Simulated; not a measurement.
Born–Oppenheimer molecular dynamics of BClFH$_{2}$N (6 atoms, charge 0, multiplicity 1). It starts from a relaxed structure.

These are results of RKS B3LYP/def2-SVPD, not measurements.

- ensemble: NVE (velocity Verlet)
- time step: 0.25 fs
- steps asked: 150
- starting velocities drawn for: 700 K
- masses: H 10 u
- seed: 242456

First frame:

```xyz
6
Properties=species:S:1:pos:R:3
B 0.021 -0.011 0.080
N 0.015 0.001 1.470
H -0.843 -0.072 2.001
H 0.855 0.083 2.023
Cl 1.541 0.120 -0.846
F -1.121 -0.121 -0.608
```

Q: What does the run give?

A: The run went to its last step.

- steps done: 150
- time covered: 37.5 fs
- mean temperature over the second half: 235 K
- spread of the potential energy over the second half: 3.4 meV per atom
- mean potential energy of the second half above the start: 40.0 meV per atom

The conserved energy stayed within 0.019 meV per atom of its start (net change 0.015 meV per atom), so the integration is sound. A run of 0.037 ps of so small a system gives no equilibrium averages.

Q: What happens to the structure?

A: The same pairs are bonded in the first frame and the last. Pairs count as bonded within 1.25 times the sum of covalent radii (0.12 Å more for H–H). This is one draw of velocities; another would differ in detail.

Q: How do temperature and energy run in time?

A: 
```
time (fs)  T (K)  potential energy less start (eV)  conserved less start (meV/atom)
        0    700                             0.000                             0.00
     1.25    676                             0.013                             0.00
      2.5    612                             0.045                             0.01
     3.75    536                             0.085                             0.01
        5    474                             0.117                             0.02
     6.25    445                             0.132                             0.02
      7.5    446                             0.131                             0.01
     8.75    460                             0.124                             0.01
       10    462                             0.123                             0.01
    11.25    438                             0.136                             0.00
     12.5    385                             0.163                             0.01
    13.75    316                             0.199                             0.01
       15    248                             0.234                             0.02
    16.25    201                             0.258                             0.02
     17.5    182                             0.268                             0.02
    18.75    190                             0.264                             0.01
       20    210                             0.254                             0.01
    21.25    225                             0.246                             0.01
     22.5    223                             0.246                             0.01
    23.75    205                             0.256                             0.01
       25    183                             0.268                             0.01
    26.25    175                             0.272                             0.02
     27.5    192                             0.263                             0.02
    28.75    230                             0.243                             0.01
       30    272                             0.222                             0.01
    31.25    298                             0.208                             0.01
     32.5    299                             0.207                             0.01
    33.75    280                             0.217                             0.01
       35    259                             0.228                             0.01
    36.25    253                             0.231                             0.02
     37.5    271                             0.222                             0.01
```

Time of the run: 3.1 min on 2 threads of Intel(R) Xeon(R) Platinum 8488C (Sapphire Rapids) (shared host), peak memory 0.22 GiB.
